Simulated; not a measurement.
Q: Coulomb parameter of the 5d shell of neutral hafnium in the model configuration [Xe] 4f14 5d1 6s2 6p1, as a second difference U = [E(n + 0.5) + E(n - 0.5) - 2 E(n)] / (0.5)^2 with all orbitals relaxed. "Bare": the charge of the atom changes with n. "Screened": the 6p shell takes up the change at fixed total charge, which measures U(5d,5d) + U(6p,6p) - 2 U(5d,6p). Method: scalar-relativistic Kohn-Sham, PBE, spin-unpolarised, spherical densities, finite nucleus; Fermi nuclear charge, rms radius 5.347 fm; computed with a radial shooting solver on a logarithmic mesh with Libxc functionals. Estimate both.

A: U(bare) = 7.417 eV, U(screened by 6p) = 1.532 eV, against the Slater integral F0(5d,5d) = 11.010 eV with frozen orbitals. The step up makes a negative ion, whose loosely bound charge lowers the bare value.

Timing: 5 timed runs behind this took 0.18 to 0.21 s of wall time each (median 0.19 s), on one thread (processor not recorded).
